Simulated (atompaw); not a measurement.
Building the PAW (atompaw) potential for Ti (Z = 22) (PBE, scalar-relativistic).

The input file (atompaw 4.2.0.5):

```
Ti 22
GGA-PBE scalarrelativistic loggrid 1500 logderivrange -5 5 251
4 4 3 0 0 0
4 0 1.75
4 1 0
3 2 2
0 0 0
c
c
c
v
c
v
v
v
2
2.80 2.65 2.05 2.50
y
0.05
n
n
y
0.8
n
custom polynom2 7 10 vanderbiltortho besselshape
bessel
2.80
2.80
1.65
1.50
1.80
1.80
PWSCFOUT
UPFDX 0.0125d0 UPFXMIN -7.d0 UPFZMESH 22.d0
END
```

Command:

```bash
atompaw < Ti.input > Ti.log
```

Resulting log (summary file):

```
Completed calculations for Ti (AE)

 Exchange-correlation type: GGA, Perdew-Burke-Ernzerhof

 Radial integration grid is logarithmic
 r0 =   3.7230371E-04 h =   8.1906817E-03   n =      1500 rmax =   8.0000000E+01

 Scalar relativistic calculation

 AEatom converged in  28 iterations
   nz     =  22.00
   delta  =       2.979525035104E-17

 All Electron Orbital energies:
  n  l      occupancy      energy
  1  0      2.0000000E+00 -3.5798114E+02
  2  0      2.0000000E+00 -3.9586631E+01
  3  0      2.0000000E+00 -4.7270576E+00
  4  0      1.7500000E+00 -4.3112662E-01
  2  1      6.0000000E+00 -3.2775152E+01
  3  1      6.0000000E+00 -2.9800113E+00
  4  1      0.0000000E+00 -1.9586787E-01
  3  2      2.0000000E+00 -4.3434293E-01

 Total energy
   Total                    :    -1707.03408182734370

 ---
 Completed calculations for Ti (SC)

 Exchange-correlation type: GGA, Perdew-Burke-Ernzerhof

 Radial integration grid is logarithmic
 r0 =   3.7230371E-04 h =   8.1906817E-03   n =      1500 rmax =   8.0000000E+01

 Scalar relativistic calculation

 SCatom converged in   1 iterations
   nz     =  22.00
   delta  =       1.230049088978E-17

 Valence Electron Orbital energies:
  n  l      occupancy      energy
   4  0      1.7500000E+00 -4.3112662E-01
   3  1      6.0000000E+00 -2.9800113E+00
   4  1      0.0000000E+00 -1.9586787E-01
   3  2      2.0000000E+00 -4.3434293E-01

 Total energy
   Total                    :    -1707.03408182980093
   Valence                  :     -145.87465055932964

 PAW parameters:
       lmax =            2
         rc =    2.8064204634534473
        irc =         1091
   rc_shape =    2.6500200724104848
    rc_vloc =    2.0556980430715082
    rc_core =    2.5023346398085269
   Vloc: truncated form - Vps(r)=A.sin(qr)/r for r<rc
   Projector type: improved polynomial pseudization + Vanderbilt ortho.
   Bessel compensation charge shape zeroed at   2.6500E+00

 Number of basis functions     6
 No.   n  nodes  l      Energy         Cp coeff         Occ
  1    4    3    0   -0.4311266E+00  0.3977870E+03  0.1750000E+01
  2  999    4    0    0.5000000E-01  0.7101471E+02  0.0000000E+00
  3    3    1    1   -0.2980011E+01 -0.2377047E+01  0.6000000E+01
  4    4    2    1   -0.1958679E+00 -0.8352237E+02  0.0000000E+00
  5    3    0    2   -0.4343429E+00 -0.1605390E+03  0.2000000E+01
  6  999    1    2    0.8000000E+00 -0.2573700E+03  0.0000000E+00

 Eigenvalues of overlap operator (in the basis of projectors):
    1        4.59140077E-01
    2        2.47870468E+00
    3        2.81633161E+00
    4        2.52327925E+02
    5        7.77446358E+02
    6        8.99312729E+02

 Orbital leakage outside PAW augmentation regions
   orb  is_core?  %out_of_sphere
   1 0    T           0.00
   2 0    T           0.00
   3 0    T           0.07
   4 0    F          65.69
   2 1    T           0.00
   3 1    F           0.33
   4 1    F          85.26
   3 2    F          10.34

 Summary of PAW energies
   Total valence energy     :   -145.87465086924101
   Smooth energy            :     19.77259284285397
   One center               :   -165.64724371209496
   Smooth kinetic           :     19.72149719962061
   Vloc energy              :      3.28587891518635
   Smooth exch-corr         :     -5.85555037060016
   One-center xc            :    -77.90778300999955
```

The run took about 3.4 s on one core of a shared server CPU.
